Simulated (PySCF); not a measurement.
CH$_{4}$BeSe (SMILES [CH3][Be][SeH]), singlet, at a GFN2-xTB geometry (such geometries of metal compounds can be far from the true shape).

PySCF was given this input:
```python
from pyscf import gto, scf, dft, solvent

mol = gto.M(
    atom='''
Be    0.771632   -0.801705   -0.184456
C     2.022081   -1.881077   -0.653946
H     1.706228   -2.922347   -0.705895
H     2.884303   -1.891150    0.011349
H     2.440092   -1.675332   -1.639539
Se   -0.612122    0.611098    0.168977
H    -1.437503    0.204782    1.250362
''',
    basis='def2-svp',
    charge=0,
    spin=0,
    verbose=4,
)

mf = dft.RKS(mol)
mf.xc = 'pbe'
mf = mf.PCM()
mf.with_solvent.method = 'IEF-PCM'
mf.with_solvent.eps = 35.688
mf.kernel()
mf.analyze()
```

### Question
What does this run give for the HOMO-LUMO gap, dipole moment, nuclear repulsion energy?

### Answer

- HOMO-LUMO gap: 4.66 eV
- dipole moment: 1.33 D
- nuclear repulsion energy: 111.6487 Eh
